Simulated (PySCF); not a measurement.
Match each property card to its molecule.

Structures:
1. `C=C/C=P/N([SiH3])[SiH3]`
2. `C=C[C@@H]1CC[SiH2]N1`
3. `CCc1ccccn1`
4. `C/C=C1/SC[SiH2]S1`

Card P (geometry GFN2-xTB):
* Rotational constants A, B, C: 2.834, 0.758, 0.620 GHz
* Static isotropic polarisability (B3LYP/def2-SVPD): 135.6 au
* Strongest line among the 8 lowest singlet transitions (TDDFT B3LYP/def2-SVPD): S1 at 4.00 eV (310 nm, f = 0.397)
* Isotropic shieldings of nuclei other than C and H, by class (GIAO PBE0/pcSseg-1): 210 (1 N), 396 (2 Si), -15 (1 P) ppm
* 13C chemical shifts (computed TMS as zero) by class (GIAO PBE0/pcSseg-1): 178.8 (1 C), 141.8 (1 C), 120.3 (1 C) ppm
* Lowest singlet excitation (TDDFT B3LYP/def2-SVPD): 4.00 eV (310 nm, f = 0.397)
* Dipole moment (B3LYP/def2-SVPD): 1.18 D

Card Q (geometry GFN2-xTB):
* Rotational constants A, B, C: 4.684, 1.552, 1.287 GHz
* Static isotropic polarisability (B3LYP/def2-SVPD): 87.2 au
* Lowest triplet excitation (Tamm–Dancoff) (TDA B3LYP/def2-SVPD): 4.18 eV
* Dipole moment (B3LYP/def2-SVPD): 1.86 D
* Strongest line among the 8 lowest singlet transitions (TDDFT B3LYP/def2-SVPD): S8 at 7.22 eV (172 nm, f = 0.470)
* Point group: C1
* HOMO energy (B3LYP/def2-SVPD): -7.01 eV

Card R (geometry GFN2-xTB):
* Rotational constants A, B, C: 2.386, 1.237, 0.853 GHz
* Static isotropic polarisability (CAM-B3LYP/def2-SVPD): 113.5 au
* Lowest singlet excitation (TDDFT CAM-B3LYP/def2-SVPD): 4.87 eV (255 nm, f = 0.018)
* Lowest triplet excitation (Tamm–Dancoff) (TDA CAM-B3LYP/def2-SVPD): 3.71 eV
* Point group: C1
* Strongest line among the 8 lowest singlet transitions (TDDFT CAM-B3LYP/def2-SVPD): S4 at 5.71 eV (217 nm, f = 0.163)

Card S (geometry GFN2-xTB):
- Rotational constants A, B, C: 4.149, 1.525, 1.338 GHz
- Static isotropic polarisability (B3LYP/def2-SVPD): 92.0 au
- Isotropic shieldings of nuclei other than C and H, by class (GIAO PBE0/pcSseg-1): 226 (1 N), 378 (1 Si) ppm
- Point group: C1
- Dipole moment (B3LYP/def2-SVPD): 0.47 D
- 13C chemical shifts (computed TMS as zero) by class (GIAO PBE0/pcSseg-1): 152.6 (1 C), 116.5 (1 C), 66.5 (1 C), 35.0 (1 C), 7.4 (1 C) ppm

Species are written as SMILES; each is one conformer at its optimised geometry, gas phase, non-relativistic unless stated. Electronic properties by PySCF. NMR classes are plain means over equivalent atoms (diastereotopic ones count apart unless rotation or inversion swaps them), as if these changed places fast.

Question: Which card belongs to which structure?

Answer: P = 1, Q = 3, R = 4, S = 2. What ties each card to its structure:
- 1 (card P), C3H10NPSi2, monoisotopic mass 147.0 u, 7 heavy atoms: 3 C in 3 classes; the least shielded carbon (178.8 ppm) is a carbon bonded to C, P and H; an asymmetric top with C = 0.620 GHz, the lowest such constant on the cards; polarisability 135.6 au for 78 electrons; dipole 1.18 D.
- 2 (card S), C5H11NSi, monoisotopic mass 113.1 u, 7 heavy atoms: 5 C in 5 classes; the least shielded carbon (152.6 ppm) is an alkene CH carbon; an asymmetric top with C = 1.338 GHz, the highest such constant on the cards; polarisability 92.0 au for 62 electrons; dipole 0.47 D.
- 3 (card Q), C7H9N, monoisotopic mass 107.1 u, 8 heavy atoms: an asymmetric top with C = 1.287 GHz; polarisability 87.2 au for 58 electrons; dipole 1.86 D.
- 4 (card R), C4H8S2Si, monoisotopic mass 148.0 u, 7 heavy atoms: an asymmetric top with C = 0.853 GHz; polarisability 113.5 au for 78 electrons.

Wall times: TDDFT B3LYP/def2-SVPD (3 runs, 17 to 18 atoms), 42 to 97 s each; PBE0/pcSseg-1 NMR shielding (2 runs, 17 to 18 atoms), 70 to 84 s each; TDDFT CAM-B3LYP/def2-SVPD (15 atoms), 82 s. They ran on one thread of various Arm Neoverse and Intel Xeon processors (where recorded). This isn't a like-for-like benchmark. Some hosts were shared with other jobs.
